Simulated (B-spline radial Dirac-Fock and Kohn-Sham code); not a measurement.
## Compton profile of Po¹⁰⁺

System: Po¹⁰⁺, [Xe] 4f14 5d6.

The run's input, task.json:

```json
{"items": [{
  "Z": 84,
  "q": 10,
  "cfg": [[1, 0, 2], [2, 0, 2], [2, 1, 6], [3, 0, 2], [3, 1, 6], [3, 2, 10], [4, 0, 2], [4, 1, 6], [4, 2, 10], [4, 3, 14], [5, 0, 2], [5, 1, 6], [5, 2, 6]],
  "A": 209,
  "rrms": 5.5628,
  "do": ["scatter"],
  "s": [0.0, 0.05, 0.1, 0.15, 0.2, 0.25, 0.3, 0.35, 0.4, 0.45, 0.5, 0.6, 0.7, 0.8, 0.9, 1.0, 1.1, 1.2, 1.4, 1.6, 1.8, 2.0, 2.5, 3.0, 3.5, 4.0, 5.0, 6.0],
  "pz": [0, 0.1, 0.2, 0.3, 0.4, 0.5, 0.6, 0.8, 1.0, 1.2, 1.4, 1.6, 1.8, 2.0, 2.5, 3.0, 4.0, 5.0, 7.0, 10.0, 15.0, 20.0, 30.0, 40.0, 60.0, 100.0],
  "hv_scatter": [8047.8, 10000, 17479.3, 30000, 50000, 100000, 200000, 500000]
}]}
```

Command: `python xray_run.py task.json out`

Method: the impulse approximation on Dirac-Fock orbitals of the configuration average with a finite nucleus. Computed with a radial B-spline solver. pz is in atomic units of momentum; subshell profiles are per electron, for a selection of subshells; open shells are spread over both j values by their weights.

```tsv
pz	J total	J 4d3/2	J 4d5/2	J 4f7/2	J 5d5/2
0	5.963	0.0688	0.0705	0.0576	0.175
0.3	5.937	0.0688	0.0705	0.0576	0.175
0.4	5.917	0.0688	0.0705	0.0576	0.175
0.5	5.890	0.0688	0.0705	0.0576	0.175
0.6	5.856	0.0688	0.0705	0.0576	0.175
0.8	5.767	0.0688	0.0705	0.0576	0.175
1	5.645	0.0688	0.0705	0.0576	0.173
1.2	5.491	0.0687	0.0705	0.0576	0.170
1.4	5.302	0.0687	0.0705	0.0576	0.165
1.6	5.085	0.0687	0.0704	0.0576	0.156
1.8	4.845	0.0686	0.0703	0.0575	0.145
2	4.592	0.0685	0.0702	0.0575	0.132
2.5	3.971	0.0678	0.0694	0.0573	0.0925
3	3.457	0.0665	0.0679	0.0569	0.0561
4	2.809	0.0610	0.0617	0.0545	0.0158
5	2.392	0.0515	0.0514	0.0497	0.00675
7	1.656	0.0283	0.0271	0.0356	0.00571
10	0.9435	0.00733	0.00668	0.0168	0.00184
15	0.4662	0.00242	0.00250	0.00381	0.000387
20	0.2627	0.00210	0.00207	0.000843	0.000343
30	0.1031	0.000635	0.000572	5.31e-05	0.000102
40	0.04865	0.000148	0.000124	5.02e-06	2.22e-05
60	0.01571	1.08e-05	7.88e-06	< 1e-6	1.40e-06
100	0.003464	< 1e-6	< 1e-6	< 1e-6	< 1e-6
```

J(0) = 5.963. The 5p3/2 subshell gives the largest part, 14 %.

Mean momentum ⟨p⟩ by subshell (a.u.): 1s1/2 94.3, 2s1/2 33.6, 2p1/2 44.0, 2p3/2 37.2, 3s1/2 16.9, 3p1/2 20.1, 3p3/2 18.1, 3d3/2 21.7, 3d5/2 21.0, 4s1/2 8.86, 4p1/2 9.97, 4p3/2 9.11, 4d3/2 10.2, 4d5/2 9.88, 4f5/2 10.5, 4f7/2 10.4, 5s1/2 4.16, 5p1/2 4.48, 5p3/2 4.12, 5d3/2 4.18, 5d5/2 4.07.
